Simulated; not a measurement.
Pr, 59 electrons, occupied as [Xe] 4f3 6s2. Method: non-relativistic Kohn-Sham, PBE, spin-polarised, spherical densities, point nucleus; open shells are filled with parallel spins first (spin-orbit coupling, left out, can overturn this in heavy ions); relativity is left out, which matters for an element this heavy; computed with a radial shooting solver on a logarithmic mesh with Libxc functionals.

Normalised radial functions P(r) = r R(r), r in bohr:

```
   r/bohr * 5s down, o 5p down, + 6s down (the largest magnitude, 0.932, reaches the edge; | marks zero, & curves that meet)
 0.004037                             o+*
 0.005515                             o+ *
 0.007475                             o+ *
  0.01021                             |&  *
  0.01395                             |&  *
  0.01906                             |+o*
  0.02604                             |+*o
  0.03557                            *+    o
   0.0486                         *  +|     o
  0.06639                       *   + |    o
   0.0907                       *   + |  o
   0.1239                           o &
   0.1693                      o      | +    *
   0.2313                     o       |  +     *
   0.3134                            o+ *
   0.4282                  *       +  |         o
    0.585                *        +   |           o
   0.7991                             |&*
    1.092             o               |     +              *
    1.492    o                        |     +                    *
    2.038        o                  + |                  *
    2.784                 o +         |       *
    3.803              +          o   | *
    5.195                +           o*
    7.098                     +       &
    9.697                          +  &
    13.25                            +&
```

5s down: eigenvalue -34.457 eV, 4 radial nodes at r = 0.0329, 0.126, 0.326, 0.775 bohr, <r> = 1.60 bohr, 90 % of the charge inside 2.30 bohr. 5p down: eigenvalue -20.522 eV, 3 radial nodes at r = 0.109, 0.318, 0.808 bohr, <r> = 1.82 bohr, 90 % of the charge inside 2.66 bohr. 6s down: eigenvalue -3.217 eV, 5 radial nodes at r = 0.0329, 0.126, 0.324, 0.756, 1.93 bohr, <r> = 4.77 bohr, 90 % of the charge inside 7.00 bohr.

The calculation behind this needed 0.2 s of wall time on one thread of Arm Neoverse V2. The host was shared with other jobs, which can slow a run.
